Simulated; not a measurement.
Consider the ligand exchange at a Zn–N bond: `O/C=[N]/[ZnH]` + `NCF` → `FC[NH][ZnH]` + `N=CO`.

Computed with an electronic-structure code on PBE0-D4/def2-TZVP structures; ΔE is electronic, products minus reactants. CCSD(T)/CBS adds triple-zeta CCSD(T) − MP2 to the extrapolated MP2 energy (def2 sets, frozen cores). This one scheme is used for every species. DFT in def2-TZVPP. B3LYP here is the variant with VWN-RPA as its local correlation; programs differ in this. Scalar relativity is left out up to krypton. Each species was taken in one conformer, which may not be the lowest.

| level | ΔE (kJ/mol) | difference from CCSD(T)/CBS |
| --- | --- | --- |
| PBE-D4 | 9.8 | 3.1 |
| r2SCAN-D4 | 10.4 | 3.7 |
| PBE0-D4 | 9.4 | 2.7 |
| B3LYP-D4 | 9.5 | 2.8 |
| ωB97X-V | 7.7 | 1.0 |
| ωB97M-V | 7.6 | 0.9 |
| B2PLYP | 10.7 | 4.0 |
| PBE | 10.4 | 3.7 |
| r2SCAN | 10.5 | 3.8 |
| PBE0 | 9.9 | 3.2 |
| B3LYP | 10.5 | 3.8 |
| HF/def2-TZVPP | 11.1 | 4.4 |
| MP2/def2-TZVPP | 10.3 | 3.6 |
| SCS-MP2/def2-TZVPP | 9.1 | 2.4 |
| CCSD/def2-TZVPP | 6.6 | -0.1 |
| CCSD(T)/def2-TZVPP | 7.0 | 0.3 |
| HF/def2-QZVPP | 10.5 | 3.8 |
| MP2/def2-QZVPP | 9.9 | 3.2 |
| SCS-MP2/def2-QZVPP | 8.7 | 2.0 |
| HF/CBS(def2) | 10.4 | 3.7 |
| MP2/CBS(def2) | 10.0 | 3.3 |
| CCSD/CBS(def2) | 6.3 | -0.4 |
| CCSD(T)/CBS | 6.7 | 0 |

Largest T1 diagnostic among the species: 0.017.

CCSD(T)/CBS has its own doubt, a few kJ/mol, so smaller differences from it don't rank the levels.

Wall times of runs on species here (6 to 8 atoms): PBE-D4/def2-TZVPP single point (4 runs), 0.9 to 1.8 s each on 2 to 4 threads; wB97X-V/def2-TZVPP single point (4 runs), 2.7 to 4.9 s each on 2 to 4 threads; MP2/def2-QZVPP single point, 6 s on 2 threads; CCSD(T)/def2-QZVPP single point, 9.2 min on 2 threads. They ran on various Arm Neoverse and Intel Xeon processors. The hosts were shared with other jobs. The program was a development build.
